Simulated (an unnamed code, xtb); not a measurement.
One start, two levels: Al3Si, start arrangement: zigzag chain, atoms in the order Al-Si-Al-Al.

```xyz
4

Al    -0.8905    -2.3714    -1.6688
Si    -0.3370    -0.2307    -1.0701
Al     0.3370     0.2307     1.0701
Al     0.8905     2.3714     1.6688
```
Charge 0, spin multiplicity 2.

With GFN2-xTB (xtb 6.7.1) the first stationary point (minimum) lies 25.9 kcal/mol below the start; the network of the start is kept, and the end is a linear chain Al–Si–Al–Al; point group C∞v.

Question: What does PBE-D3(BJ)/def2-TZVP, unrestricted (unnamed code) give from the same start?

Answer: A different structure: the first stationary point (minimum) lies 41.5 kcal/mol below the start; the atoms rearrange to a network that is planar, 5 bonds (2 Al with 2 neighbours, 1 Al with 3 neighbours, 1 Si with 3 neighbours); point group C2v.
Bonds (Å): Al1–Si2 2.403, Al1–Al3 2.566, Si2–Al3 2.742, Si2–Al4 2.403, Al3–Al4 2.567; angles (°): Si2–Al1–Al3 66.9, Al1–Si2–Al3 59.4, Al1–Si2–Al4 118.8, Al3–Si2–Al4 59.4, Al1–Al3–Si2 53.7, Al1–Al3–Al4 107.4, Si2–Al3–Al4 53.7, Si2–Al4–Al3 66.9. The multiplicity was held at 2; other spin states were not compared, and one may lie lower.
GFN2-xTB: This xTB method has no spin polarisation; the multiplicity only sets the occupations.
PBE-D3(BJ): <S²> = 0.76. Bonds are judged by distance (1.2 times the sum of covalent radii, 1.32 for bridging hydrogen, 1.5 where pieces are held stiffly; atoms across a flat four-ring of two O, N, S or halogen bridges, and doubly bridged s-block atoms, are not joined).
